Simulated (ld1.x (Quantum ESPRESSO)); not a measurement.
Debugging a pseudopotential input (Pa, ld1.x (Quantum ESPRESSO) 7.5)

Command:

```bash
ld1.x < Pa.in > Pa.out
```

Input:

```
&input
   title='Pa', zed=91., rel=1, dft='PBE', iswitch=3,
   config='[Rn] 5f2 6d1.5 7s1.5 7p0',
   nld=4, rlderiv=3.50, eminld=-9.0, emaxld=5.0, deld=0.04
 /
 &inputp
   pseudotype=3, lpaw=.true., tm=.true., lloc=-2, rcloc=3.00,
   nlcc=.true., new_core_ps=.true., rcore=0.85,
   which_augfun='PSQ', rmatch_augfun=1.15,
   file_pseudopw='Pa.UPF', file_wfcaegen='ae.wfc', file_wfcncgen='nc.wfc', file_beta='beta', file_chi='chi', file_wfcusgen='us.wfc'
 /
8
6S  1  0   2.00   0.00  2.35  3.20  0.0
7S  2  0   1.50   0.00  2.35  3.20  0.0
6P  2  1   6.00   0.00  2.85  3.10  0.0
7P  3  1   0.00   0.00  2.85  3.10  0.0
5D  3  2  10.00   0.00  1.20  1.30  0.0
6D  4  2   1.50   0.00  1.20  1.30  0.0
5F  4  3   2.00   0.00  1.15  1.25  0.0
5F  4  3   0.00   1.10  1.15  1.25  0.0
 &test
   configts(1)='5f2 6s2 6p6 6d1.5 7s1.5 7p0'
 /
```

This is an input that runs to its end, with one change: 5d left out of the test configuration.

Question: How does the run end?

Answer: The program stops in the test that follows the generation: "new_paw_hamiltonian: negative rho".

```

      Generating local potential from pseudized AE potential:
      Matching radius rcloc =   3.0000
      Enforcing V''(0)=0 (lloc=-2)

      Local pseudo, rcloc= 2.972 Estimated cut-off energy=     3.75 Ry

      Computing core charge for nlcc:

       r > 0.85 : true rho core
      Core charge pseudized with two Bessel functions
      Integrated core pseudo-charge :  18.57
      Wfc-us  6S rcutus= 3.203  Estimated cut-off energy=     5.83 Ry
      Wfc-us  7S rcutus= 3.203  Estimated cut-off energy=    11.80 Ry
      Wfc-us  6P rcutus= 3.124  Estimated cut-off energy=     8.92 Ry
      Wfc-us  7P rcutus= 3.124  Estimated cut-off energy=    16.56 Ry
      Wfc-us  5D rcutus= 1.302  Estimated cut-off energy=    71.45 Ry
      Wfc-us  6D rcutus= 1.302  Estimated cut-off energy=   121.37 Ry
      Wfc-us  5F rcutus= 1.239  Estimated cut-off energy=   100.00 Ry
      Wfc-us  5F rcutus= 1.239  Estimated cut-off energy=   103.10 Ry

     Required augmentation: PSQ   radius:    1.150000

     Q pseudized with Bessel functions
     Expected ecutrho=     440.0202 due to l1=  3   l2=  3

     Estimated PAW energy =-1273.034314 Ryd

     ------------------- End of pseudopotential generation -------------------

     Computing logarithmic derivative in   3.51806

 %%%%%%%%%%%%%%%%%%%%%%%%%%%%%%%%%%%%%%%%%%%%%%%%%%%%%%%%%%%%%%%%%%%%%%%%%%%%%%
     Error in routine new_paw_hamiltonian (1):
     negative rho
 %%%%%%%%%%%%%%%%%%%%%%%%%%%%%%%%%%%%%%%%%%%%%%%%%%%%%%%%%%%%%%%%%%%%%%%%%%%%%%

     stopping ...
```

Time and hardware: of two timed runs behind this (1 unconverged or failed), the shorter lasted 1.3 s of wall time and the longer 3.8 s, on one thread (processor not recorded).
